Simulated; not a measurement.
Born–Oppenheimer molecular dynamics of C$_{2}$H$_{6}$Cl$_{2}$Ga (11 atoms, charge 0, multiplicity 2). It starts at the highest image of a converged band, a first-order saddle point between two minima.

Level of theory: UKS PBE/def2-SVP.

```json
{"ensemble": "NVE (velocity Verlet)", "time step": "0.5 fs", "steps asked": "200", "starting velocities drawn for": "100 K", "seed": "9318"}
```

Frames 5 fs apart, positions in Å, forces in eV/Å.

Velocities at 15 fs (Å/ps):

```
Ga 0.39 -0.17 -1.10
H 12.62 7.68 4.46
Cl 0.76 -0.29 0.67
C -0.15 -1.18 -1.23
H -0.88 -5.19 -13.29
H 7.15 -6.77 -4.74
C -3.57 2.05 1.81
H 1.75 -2.90 -3.78
H -4.91 0.96 -2.50
H -2.97 12.01 -4.75
Cl -0.63 0.17 2.00
```

```xyz
11
Properties=species:S:1:pos:R:3:forces:R:3 time_fs=15 energy_less_start_eV=0.045 T=61
Ga 0.107 0.128 0.032 0.26 0.56 -0.06
H 0.478 0.705 1.811 -0.16 0.00 -0.12
Cl 1.916 -0.855 -0.664 0.24 -0.26 -0.13
C -1.618 -0.040 -0.919 -0.67 0.25 0.10
H -1.915 -1.089 -0.694 -0.11 0.06 0.03
H -2.349 0.651 -0.398 0.42 -0.50 -0.29
C -1.581 0.214 -2.429 0.11 0.03 -0.35
H -2.567 -0.022 -2.898 0.14 0.09 0.12
H -1.342 1.272 -2.682 -0.10 -0.07 0.12
H -0.825 -0.398 -2.976 -0.10 -0.01 0.26
Cl -0.202 -0.333 2.608 -0.02 -0.14 0.33
11
Properties=species:S:1:pos:R:3:forces:R:3 time_fs=20 energy_less_start_eV=0.066 T=44
Ga 0.110 0.128 0.026 0.21 0.45 0.10
H 0.513 0.730 1.819 -0.34 -0.25 -0.11
Cl 1.920 -0.858 -0.662 0.22 -0.23 -0.12
C -1.622 -0.048 -0.927 0.26 -0.65 -0.47
H -1.928 -1.102 -0.750 -0.02 0.02 0.20
H -2.319 0.605 -0.416 -0.63 0.43 0.47
C -1.597 0.226 -2.424 0.28 0.19 -0.36
H -2.560 -0.028 -2.904 -0.25 0.01 0.04
H -1.379 1.279 -2.679 -0.07 0.20 0.12
H -0.837 -0.354 -2.975 0.20 -0.26 0.06
Cl -0.205 -0.332 2.618 0.14 0.10 0.08
11
Properties=species:S:1:pos:R:3:forces:R:3 time_fs=25 energy_less_start_eV=0.035 T=70
Ga 0.113 0.130 0.021 0.05 0.37 -0.10
H 0.470 0.702 1.802 -0.24 -0.13 -0.02
Cl 1.926 -0.862 -0.660 0.20 -0.22 -0.12
C -1.626 -0.063 -0.940 -0.86 0.43 0.68
H -1.945 -1.112 -0.763 0.07 -0.05 0.14
H -2.364 0.597 -0.378 0.52 -0.50 -0.40
C -1.608 0.240 -2.427 0.12 0.00 -0.45
H -2.587 -0.028 -2.894 0.17 0.05 0.08
H -1.431 1.316 -2.648 0.05 -0.13 0.04
H -0.822 -0.353 -2.951 -0.16 0.16 0.02
Cl -0.207 -0.331 2.630 0.08 0.02 0.15
11
Properties=species:S:1:pos:R:3:forces:R:3 time_fs=30 energy_less_start_eV=0.027 T=77
Ga 0.116 0.133 0.015 -0.10 0.30 -0.54
H 0.374 0.650 1.779 0.05 0.28 0.04
Cl 1.934 -0.867 -0.658 0.16 -0.20 -0.11
C -1.642 -0.075 -0.943 0.38 -0.64 -0.09
H -1.946 -1.130 -0.748 0.16 0.02 -0.08
H -2.349 0.528 -0.387 -0.59 0.61 0.42
C -1.617 0.255 -2.436 -0.10 -0.11 0.52
H -2.594 -0.019 -2.876 -0.07 -0.04 -0.21
H -1.472 1.337 -2.611 0.16 0.03 -0.11
H -0.827 -0.330 -2.933 0.10 0.05 -0.33
Cl -0.209 -0.330 2.643 -0.14 -0.31 0.49
11
Properties=species:S:1:pos:R:3:forces:R:3 time_fs=35 energy_less_start_eV=0.005 T=96
Ga 0.119 0.137 0.008 -0.15 0.23 -0.66
H 0.285 0.658 1.765 0.11 0.34 0.09
Cl 1.942 -0.874 -0.658 0.06 -0.14 -0.07
C -1.656 -0.093 -0.944 -0.30 0.57 0.48
H -1.914 -1.152 -0.748 -0.02 -0.13 -0.10
H -2.399 0.533 -0.355 0.49 -0.40 -0.44
C -1.627 0.267 -2.438 -0.06 -0.27 0.29
H -2.603 -0.013 -2.897 0.14 0.08 -0.07
H -1.479 1.356 -2.595 0.04 -0.08 -0.04
H -0.824 -0.286 -2.976 -0.15 0.13 0.01
Cl -0.212 -0.331 2.658 -0.16 -0.34 0.52
11
Properties=species:S:1:pos:R:3:forces:R:3 time_fs=40 energy_less_start_eV=-0.012 T=110
Ga 0.121 0.141 -0.002 -0.15 0.17 -0.41
H 0.218 0.735 1.775 -0.03 -0.13 0.19
Cl 1.951 -0.881 -0.658 -0.07 -0.03 -0.01
C -1.672 -0.105 -0.940 0.80 -0.48 -0.60
H -1.882 -1.190 -0.771 -0.05 0.22 -0.07
H -2.390 0.493 -0.381 -0.46 0.27 0.36
C -1.639 0.275 -2.433 0.04 0.01 0.10
H -2.593 0.007 -2.937 -0.07 0.05 0.07
H -1.478 1.362 -2.588 -0.10 0.02 0.10
H -0.842 -0.223 -3.022 0.08 -0.18 0.18
Cl -0.215 -0.333 2.677 0.01 0.08 0.09
11
Properties=species:S:1:pos:R:3:forces:R:3 time_fs=45 energy_less_start_eV=-0.011 T=110
Ga 0.123 0.147 -0.013 -0.12 0.20 -0.24
H 0.146 0.786 1.828 -0.07 -0.45 0.21
Cl 1.960 -0.889 -0.658 -0.16 0.02 0.02
C -1.676 -0.121 -0.943 0.04 0.48 -0.16
H -1.866 -1.199 -0.806 -0.15 -0.21 0.07
H -2.436 0.474 -0.365 0.35 -0.37 -0.20
C -1.649 0.282 -2.427 0.12 0.14 -0.09
H -2.594 0.039 -2.960 -0.11 -0.05 0.18
H -1.496 1.372 -2.560 -0.05 0.08 0.10
H -0.847 -0.194 -3.028 0.06 -0.18 0.21
Cl -0.219 -0.336 2.697 0.06 0.34 -0.10
11
Properties=species:S:1:pos:R:3:forces:R:3 time_fs=50 energy_less_start_eV=-0.054 T=147
Ga 0.125 0.153 -0.025 -0.04 0.26 -0.43
H 0.061 0.746 1.928 0.10 0.09 -0.03
Cl 1.967 -0.897 -0.658 -0.18 -0.01 0.01
C -1.677 -0.133 -0.952 0.12 -0.57 -0.14
H -1.876 -1.230 -0.831 0.07 0.25 -0.03
H -2.440 0.406 -0.365 -0.07 0.12 0.14
C -1.658 0.293 -2.422 0.06 0.18 0.03
H -2.616 0.062 -2.943 0.08 -0.08 0.12
H -1.524 1.394 -2.513 0.08 -0.11 -0.05
H -0.839 -0.203 -2.988 -0.10 0.06 0.00
Cl -0.222 -0.336 2.716 -0.13 -0.19 0.38
11
Properties=species:S:1:pos:R:3:forces:R:3 time_fs=55 energy_less_start_eV=-0.040 T=135
Ga 0.126 0.160 -0.038 0.03 0.24 -0.43
H 0.002 0.739 2.013 0.21 0.62 -0.32
Cl 1.974 -0.905 -0.657 -0.20 -0.01 0.01
C -1.676 -0.153 -0.962 -0.08 0.02 0.34
H -1.875 -1.233 -0.861 0.07 -0.33 -0.03
H -2.447 0.353 -0.342 0.11 0.10 -0.05
C -1.665 0.306 -2.415 0.01 -0.06 0.42
H -2.629 0.064 -2.903 -0.05 -0.06 -0.16
H -1.534 1.402 -2.478 0.12 0.10 -0.16
H -0.846 -0.203 -2.952 0.03 0.07 -0.33
Cl -0.226 -0.338 2.739 -0.24 -0.71 0.72
11
Properties=species:S:1:pos:R:3:forces:R:3 time_fs=60 energy_less_start_eV=-0.053 T=145
Ga 0.128 0.168 -0.053 0.08 0.13 -0.17
H -0.016 0.829 2.046 -0.03 -0.72 0.29
Cl 1.979 -0.913 -0.657 -0.26 0.07 0.04
C -1.676 -0.176 -0.967 -0.09 -0.25 0.54
H -1.855 -1.279 -0.897 0.12 0.25 0.00
H -2.438 0.328 -0.323 0.18 -0.09 -0.17
C -1.672 0.319 -2.402 0.08 -0.16 -0.21
H -2.642 0.058 -2.890 0.17 0.16 -0.05
H -1.520 1.420 -2.477 -0.07 -0.14 -0.03
H -0.858 -0.181 -2.979 -0.20 0.16 -0.04
Cl -0.232 -0.344 2.765 0.03 0.60 -0.19
11
Properties=species:S:1:pos:R:3:forces:R:3 time_fs=65 energy_less_start_eV=-0.080 T=169
Ga 0.129 0.176 -0.068 0.19 0.11 -0.22
H -0.034 0.792 2.129 0.08 0.01 -0.02
Cl 1.982 -0.920 -0.657 -0.26 0.06 0.03
C -1.675 -0.202 -0.963 0.60 0.11 -0.24
H -1.813 -1.296 -0.931 -0.07 -0.21 0.10
H -2.411 0.297 -0.323 -0.35 0.08 0.23
C -1.677 0.329 -2.392 0.02 -0.15 -0.22
H -2.633 0.082 -2.893 -0.22 0.10 -0.05
H -1.519 1.419 -2.482 -0.10 0.15 0.17
H -0.900 -0.134 -3.026 0.20 -0.17 0.01
Cl -0.237 -0.346 2.790 -0.09 -0.09 0.21
11
Properties=species:S:1:pos:R:3:forces:R:3 time_fs=70 energy_less_start_eV=-0.079 T=168
Ga 0.132 0.184 -0.085 0.26 0.08 -0.16
H -0.031 0.771 2.198 0.17 0.59 -0.29
Cl 1.983 -0.927 -0.656 -0.26 0.06 0.03
C -1.666 -0.227 -0.962 -0.18 0.25 0.04
H -1.782 -1.336 -0.944 -0.05 0.19 0.08
H -2.433 0.265 -0.298 0.34 -0.39 -0.37
C -1.683 0.336 -2.388 -0.14 -0.04 -0.50
H -2.655 0.132 -2.901 0.08 0.02 0.19
H -1.540 1.439 -2.450 0.00 -0.11 0.20
H -0.912 -0.112 -3.061 -0.04 0.00 0.29
Cl -0.244 -0.350 2.818 -0.19 -0.64 0.48
```

Of the whole run (100 fs, mean temperature of the second half 167 K): The conserved energy stayed within 0.041 meV per atom of its start (net change 0.033 meV per atom), so the integration is sound. The kinetic energy rose, since the run started high on the potential surface and went downhill. It ends in pieces (C2H5ClGa + ClH), so much of that is their flight and rotation, not heat. A run of 0.1 ps of so small a system gives no equilibrium averages.

Run time: 6.9 min on 4 threads of Arm Neoverse V2, with other jobs on the host, peak memory 0.23 GiB.
